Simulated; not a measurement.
Basis sets compared for the cluster Si₃C₅. The state is a singlet with charge 0. Geometry PBE-D4/def2-SVP. The program on 4 threads of Arm Neoverse V1 on a shared host; times are rough, and most runs start from earlier orbitals.

```xyz
8

Si   -0.411    1.889   -1.734
Si   -2.520   -0.613   -0.125
Si    2.278   -0.991    1.444
C    -0.868    0.378   -0.550
C     0.521    0.876   -0.619
C     0.511   -0.884    0.894
C     1.328    0.084    0.272
C    -0.839   -0.738    0.418
```

The structure comes from a short search, and lower isomers may exist.

Binding counts from free atoms (Si triplet, C triplet) in the same basis, without a counterpoise term.

```tsv
level	functions	energy (Eh)	HOMO (eV)	LUMO (eV)	binding per atom (eV)	wall time
PBE-D4/def2-SVP	124	-1057.7237	-5.06	-3.12	5.43	1.5 s
PBE-D4/def2-TZVP	266	-1058.2255	-5.03	-3.15	5.36	3.3 s
r2SCAN-D4/def2-TZVP	266	-1058.6849	-5.21	-3.06	5.09	7.5 s
PBE0-D4/def2-SVP	124	-1057.7946	-6.13	-2.34	5.22	2 s
PBE0-D4/def2-TZVP (with forces)	266	-1058.2945	-6.05	-2.36	5.17	10 s
```

(1) Estimate the rows for PBE-D4/def2-TZVPD, r2SCAN-D4/def2-TZVPD, PBE0-D4/def2-TZVPD.

Answers

(1) 
| level | functions | energy (Eh) | HOMO (eV) | LUMO (eV) | binding per atom (eV) | wall time |
| --- | --- | --- | --- | --- | --- | --- |
| PBE-D4/def2-TZVPD | 314 | -1058.2267 | -5.05 | -3.17 | 5.37 | 6 s |
| r2SCAN-D4/def2-TZVPD | 314 | -1058.6856 | -5.22 | -3.07 | 5.09 | 12 s |
| PBE0-D4/def2-TZVPD | 314 | -1058.2954 | -6.07 | -2.38 | 5.17 | 8.5 s |
